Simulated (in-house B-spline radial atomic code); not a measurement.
Inner levels of americium as electrons are removed. A shift is the extra binding of the orbital against the neutral atom ([Rn] 5f7 7s2). Computed with an all-electron radial atomic-structure program (B-spline basis): non-relativistic Hartree-Fock, average of the configuration, point nuclei.

This level leaves out relativity, spin-orbit splitting included, which matters for heavy ions.

| ion | configuration | shift of 1s (eV) | radius of 1s (bohr) | Σ<r²> (bohr²) |
| --- | --- | --- | --- | --- |
| Am78+ | [Ne] 3s2 3p5 | 6905.78 | 0.01591 | 0.2079 |
| Am79+ | [Ne] 3s2 3p4 | 7148.7 | 0.015908 | 0.18266 |
| Am80+ | [Ne] 3s2 3p3 | 7393.37 | 0.015907 | 0.15777 |
| Am81+ | [Ne] 3s2 3p2 | 7639.78 | 0.015905 | 0.13322 |
| Am82+ | [Ne] 3s2 3p1 | 7887.92 | 0.015904 | 0.10901 |
| Am83+ | [Ne] 3s2 | 8137.81 | 0.015902 | 0.085126 |
| Am84+ | [Ne] 3s1 | 8368.17 | 0.015901 | 0.058734 |
| Am85+ | [He] 2s2 2p6 | 8599.91 | 0.015901 | 0.032644 |
| Am86+ | [He] 2s2 2p5 | 9169.38 | 0.015894 | 0.028745 |
| Am87+ | [He] 2s2 2p4 | 9742.93 | 0.015886 | 0.024917 |
| Am88+ | [He] 2s2 2p3 | ? | ? | ? |
| Am89+ | [He] 2s2 2p2 | 10902.3 | 0.015872 | 0.017468 |
| Am90+ | [He] 2s2 2p1 | ? | ? | ? |
| Am91+ | [He] 2s2 | 12077.9 | 0.015857 | 0.010283 |
| Am92+ | [He] 2s1 | ? | ? | ? |
| Am93+ | 1s2 | 13090.4 | 0.015852 | 0.00067043 |
| Am94+ | 1s1 | 14701.6 | 0.015789 | 0.00033241 |

Fill in the row of Am88+.

shift of 1s (eV): 10320.6; radius of 1s (bohr): 0.015879; Σ<r²> (bohr²): 0.021159.

Fill in the row of Am90+.

shift of 1s (eV): 11488.1; radius of 1s (bohr): 0.015864; Σ<r²> (bohr²): 0.013843.

Fill in the row of Am92+.

shift of 1s (eV): 12582.9; radius of 1s (bohr): 0.015856; Σ<r²> (bohr²): 0.0054482.

Run times: 18 timed runs behind this took 0.01 to 0.15 s of wall time each (median 0.03 s), on one thread (processor not recorded).
